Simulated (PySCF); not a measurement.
## A small calculation by hand: oscillator strength and radiative lifetime

In(H)2(F)(AsH3) (AsFH5In), SMILES [AsH3].[F][InH2] (of its parts, which are bonded in the computed structure), neutral, multiplicity 1.

Geometry: B3LYP-D3(BJ)/def2-SVP. The structure was generated by enumeration; whether it is a known compound was not checked. The def2 effective core potentials stand for the cores of In; spin–orbit coupling is left out.

PySCF with TDA-B3LYP/def2-SVPD puts the first singlet state with f over 0.02 at 6.18 eV (vertical), with the transition dipole (-0.187, 0.982, 0.000) in atomic units.

Task: Find the oscillator strength, the wavelength and the radiative lifetime that this transition would have in vacuum if emission retraced absorption.

Result: 
|μ|² = 0.9993 au, so |μ| = 2.54 D. ΔE = 6.18/27.211 = 0.2271 hartree. f = (2/3) ΔE |μ|² = 0.151 (the program prints 0.151).
λ = 1239.84/6.18 = 201 nm; ν = 49845 cm⁻¹.
Einstein's coefficient A = 0.6670 ν² f s⁻¹ (ν in cm⁻¹) = 2.5e8 s⁻¹, so τ = 1/A = 4.0 ns. This state is S2; the lower singlet has f = 0.000. The figure is the radiative limit of this one transition; relaxation, internal conversion, crossing to triplets and a medium change what is measured.
